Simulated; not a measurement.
**Relative stability**

The two ends of one reaction step of CH8BNO, closed shell (PBE0-D4/def2-TZVP).

A:

```
12
angstrom
B 0.7257 -0.6407 0.7960
O 1.0403 0.6013 1.4484
H 1.7021 -1.3336 0.5594
H -0.2158 -1.2664 1.2607
H 0.9816 0.3023 -1.1447
N 0.2166 -0.2259 -0.7334
C -1.0183 0.5644 -0.7727
H 0.4189 0.7977 2.1470
H 0.1204 -1.0804 -1.2735
H -0.8687 1.4487 -0.1556
H -1.8221 -0.0319 -0.3427
H -1.2808 0.8642 -1.7889
```

B:

```
12
angstrom
B -0.1079 -1.5047 0.6251
O 1.6930 1.7092 0.4206
H 0.8075 -2.2662 0.7461
H -1.0149 -1.4601 1.4059
H 1.2251 0.8740 0.5343
N -0.1034 -0.6257 -0.4463
C -1.1285 0.3405 -0.7863
H 2.1919 1.8341 1.2301
H 0.6442 -0.6763 -1.1231
H -1.8888 0.3374 -0.0058
H -1.6075 0.0901 -1.7370
H -0.7107 1.3475 -0.8637
```

Basis: def2-TZVPP; cores frozen in the correlated methods. B3LYP uses VWN-RPA correlation.

Q: Which structure is lower at CCSD(T), and by how much? (An estimate is asked for; the value comes from the calculation.)

A: The calculation gives: A, by 0.463 eV (electronic energy, against the other). By their contacts, A is CH₈BNO ([CH3][NH2][BH2][OH]) and B is a complex of CH₆BN ([BH2][NH][CH3]) + H₂O.

All methods give the same order:

```json
{"method": "SPW92", "E(B) − E(A) (eV)": "0.709"}
{"method": "PBE-D4", "E(B) − E(A) (eV)": "0.452"}
{"method": "BLYP-D4", "E(B) − E(A) (eV)": "0.321"}
{"method": "r2SCAN-D4", "E(B) − E(A) (eV)": "0.495"}
{"method": "B97M-V", "E(B) − E(A) (eV)": "0.476"}
{"method": "PBE0-D4", "E(B) − E(A) (eV)": "0.500"}
{"method": "B3LYP-D4", "E(B) − E(A) (eV)": "0.373"}
{"method": "r2SCAN0-D4", "E(B) − E(A) (eV)": "0.524"}
{"method": "BHLYP-D4", "E(B) − E(A) (eV)": "0.423"}
{"method": "CAM-B3LYP-D4", "E(B) − E(A) (eV)": "0.437"}
{"method": "wB97X-V", "E(B) − E(A) (eV)": "0.482"}
{"method": "wB97M-V", "E(B) − E(A) (eV)": "0.458"}
{"method": "B2PLYP", "E(B) − E(A) (eV)": "0.390"}
{"method": "PBE-QIDH", "E(B) − E(A) (eV)": "0.532"}
{"method": "RPA on PBE", "E(B) − E(A) (eV)": "0.435"}
{"method": "HF", "E(B) − E(A) (eV)": "0.280"}
{"method": "MP2", "E(B) − E(A) (eV)": "0.478"}
{"method": "CCSD", "E(B) − E(A) (eV)": "0.449"}
{"method": "CCSD(T)", "E(B) − E(A) (eV)": "0.463"}
```

T1 diagnostic: at most 0.012.

Labels in which every atom is bracketed show which atoms are joined, not bond orders.

For scale, one of the runs: CCSD(T)/def2-TZVPP, 236 basis functions, launched by `dft run in.yaml --threads 4 --pin off --events-out ev --progress --plain --max-ram 9574MiB`. Hardware: 4 CPU threads of an Arm Neoverse V2, shared host. Wall time 90 s; peak host memory 4.6 GiB.
